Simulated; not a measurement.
The same ligand exchange along the group O, S, Se.

Gas-phase electronic energies from the program, PBE0-D4/def2-TZVP geometries. CCSD(T)/CBS adds triple-zeta CCSD(T) − MP2 to the extrapolated MP2 energy (def2 sets, frozen cores). This one scheme is used for every species. For Se outer-core shells are correlated without core-valence functions, which leaves a few kJ/mol of doubt a bond. Scalar relativity is left out up to krypton. One conformer a species, not always the lowest.

```json
{"reaction": "`OBCl` + CH₃OH → `COBCl` + H₂O", "CCSD(T)/CBS(def2) (kJ/mol)": "-5"}
{"reaction": "`SBCl` + CH₃SH → `CSBCl` + H₂S", "CCSD(T)/CBS(def2) (kJ/mol)": "-7"}
{"reaction": "`ClB[SeH]` + `C[SeH]` → `C[Se]BCl` + H₂Se", "CCSD(T)/CBS(def2) (kJ/mol)": "?"}
```

Question: Fill in the missing values. (Estimate.)

Answer: the program gave: `ClB[SeH]` + `C[SeH]` → `C[Se]BCl` + H₂Se: -6.6 kJ/mol.

Largest T1 diagnostic: 0.013, for `SBCl`.

Wall-clock times of runs on species here: PBE0-D4/def2-TZVP vibrational analysis (12 runs), 0.8 s to 2 min each. They ran on 2 to 4 threads of various AMD EPYC, Arm Neoverse and Intel Xeon processors (where recorded). Some shared hosts; development build.
